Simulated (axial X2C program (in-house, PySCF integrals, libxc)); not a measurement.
**Excited states of McS⁺ by EOM-EE-CCSD**

Computed with an axial X2C code built on PySCF integrals: two-component X2C with atomic mean-field Coulomb and Gaunt terms, Gaussian nuclei, basis Mc dyall-acv3z, S dyall-av3z with contracted cores.

R = 2.510 Å (near the PBE0 minimum at charge 1 of the determinant lowest at the starting distance; the state shown can have its own minimum elsewhere).

Vertical excitation energies from the closed-shell determinant state of McS⁺:

| Ω | excitation (eV) | cm⁻¹ | hole of the leading pair | particle of the leading pair | weight of the pair (for Ω = 0 its time-reversed partner can hold as much again) | singles weight |
| --- | --- | --- | --- | --- | --- | --- |
| 1 | 0.454 | 3664 | 89% S pπ | 43% S pπ, 34% S pσ, 11% Mc pπ | 0.73 | 0.96 |
| 0⁻ | 0.593 | 4782 | 47% S pπ, 36% S pσ, 6% Mc pπ | 43% S pπ, 35% S pσ, 10% Mc pπ | 0.48 | 0.96 |
| 2 | 0.800 | 6456 | 89% S pπ | 42% S pπ, 35% S pσ, 10% Mc pπ | 0.92 | 0.92 |
| 1 | 1.145 | 9231 | 47% S pπ, 35% S pσ, 7% Mc pπ | 43% S pπ, 33% S pσ, 11% Mc pπ | 0.72 | 0.94 |
| 0⁺ | 1.284 | 10354 | 46% S pπ, 38% S pσ | 42% S pπ, 35% S pσ, 10% Mc pπ | 0.47 | 0.94 |
| 0⁻ | 4.917 | 39656 | 52% Mc pπ, 23% Mc pσ, 11% S pσ | 41% S pπ, 28% S pσ, 16% Mc pπ | 0.40 | 0.88 |

This point took 41 s on 1 thread of Arm Neoverse N1, with other jobs on the host.

Reference electrons by ω block (each with its −ω partner): 1/2: 36, 3/2: 19, 5/2: 8, 7/2: 2. 10 electrons of McS⁺ correlated (inner shells frozen), 88 natural virtual spinors (a truncated set); levels can be off by some tenths of an eV. Roots sought by Ω: (0: 5, 1: 4, 2: 3, 3: 1); the list ends where they run out and leaves out roots under 60 % singles weight. The solver can skip a root, and states that need a further excitation, which the method places far too high, are missing though they may lie low or lowest. T1 of the reference 0.024 (Lee–Taylor). Number of frozen shells: Mc 6 s, 5 p, 4 d, 2 f; S 2 s, 1 p. Large amplitudes in the reference (orbital relaxation or multireference character) lower the reliability. Left out with split weight: Ω = 0 at 4.65 eV (0.59).
